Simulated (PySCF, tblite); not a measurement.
Isomers of C4H7F2O2Si (doublet state), one GFN2-xTB conformer each. Single-point energies are computed at B3LYP/pcH-1 (PySCF, gas phase, no added dispersion term), electronic only. GFN2-xTB treats the open shell by occupation alone, and not every SCF solution was tested for stability.

```tsv
SMILES	GFN2-xTB relative energy (kJ/mol)
C[C@@H]1O[SiH]O[C@@H]1C(F)F	0.0
[CH2][C@@H]1O[SiH2]O[C@@H]1C(F)F	51.6
```

Conformers: `[CH3:1][C@@H:2]1[O:3][SiH:4][O:5][C@@H:6]1[CH:7]([F:8])[F:9]` (doublet state) with O5–C6–C7–F8 -172°, C1–C2–O3–Si4 -95°, C2–O3–Si4–O5 -14°, O3–Si4–O5–C6 -5°, Si4–O5–C6–C7 146°; `[CH2:1][C@@H:2]1[O:3][SiH2:4][O:5][C@@H:6]1[CH:7]([F:8])[F:9]` (doublet state) with H–C1–C2–O3 20° and -164°, O5–C6–C7–F8 -75°, C1–C2–O3–Si4 -141°, C2–O3–Si4–O5 2°, O3–Si4–O5–C6 14°, Si4–O5–C6–C7 99°.

**Question.** What does B3LYP/pcH-1 give for the same structures?

**Answer.** 
```csv
SMILES,B3LYP/pcH-1 E (Eh),B3LYP/pcH-1 (kJ/mol),GFN2-xTB (kJ/mol),point group
C[C@@H]1O[SiH]O[C@@H]1C(F)F,-796.31189,0.0,0.0,C1
[CH2][C@@H]1O[SiH2]O[C@@H]1C(F)F,-796.28937,59.1,51.6,C1
```

Both levels put the same isomer lowest. 

**Question.** What happens when harmonic zero-point energies from GFN2-xTB frequencies are added?

**Answer.** 
| SMILES | ZPE (kJ/mol) | electronic (kJ/mol) | with ZPE (kJ/mol) |
| --- | --- | --- | --- |
| C[C@@H]1O[SiH]O[C@@H]1C(F)F | 291.6 | 0.0 | 0.0 |
| [CH2][C@@H]1O[SiH2]O[C@@H]1C(F)F | 275.0 | 59.1 | 42.5 |

The zero-point energies span 16.6 kJ/mol. The order is unchanged.

Wall time of the runs with 16 atoms in the input: PySCF (2 runs), 87 s to 4.1 min each. They ran on one thread of AMD EPYC 7R43 or Intel Xeon at 2.5 GHz. Each time covers all that its run computed. The hosts were shared with other jobs.
